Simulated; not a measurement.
Polarisability of the thorium ion Th4+, [Rn], at imaginary frequency. Method: scalar-relativistic Kohn-Sham, exchange-only LDA, spin-unpolarised, spherical densities, finite nucleus; Fermi nuclear charge, rms radius 5.7848 fm; computed with a radial shooting solver on a logarithmic mesh with Libxc functionals. Response by self-consistent Sternheimer equations with the Hartree and adiabatic exchange-only LDA kernel, the relativistic mass of each level held fixed and spin-orbit coupling left out.

w (hartree)  alpha1(iw) (bohr^3)  alpha2(iw) (bohr^5)
0.00266                    7.790                29.27
0.0143                     7.789                29.27
0.0360                     7.782                29.24
0.0697                     7.759                29.15
0.118                      7.702                28.91
0.186                      7.576                28.40
0.280                      7.322                27.40
0.413                      6.848                25.59
0.605                      6.044                22.66
0.892                      4.860                18.50
1.35                       3.439                13.43
2.12                       2.102                8.226
3.59                       1.086                3.982
6.94                      0.4251                1.382
17.5                      0.1008               0.2630

Static values: alpha1 = 7.790 bohr^3 (1.154 angstrom^3; uncoupled 13.29), alpha2 = 29.27 bohr^5, alpha3 = 187.3 bohr^7. C6 = 55.96, C8 = 1055, triple-dipole C9 = 310.9 atomic units. One-pole (London) frequency 4 C6 / (3 alpha1^2) = 1.230 hartree, against 1.974 for minus the highest occupied eigenvalue.

The run behind this needed 1 s (wall time) on one thread (processor not recorded).
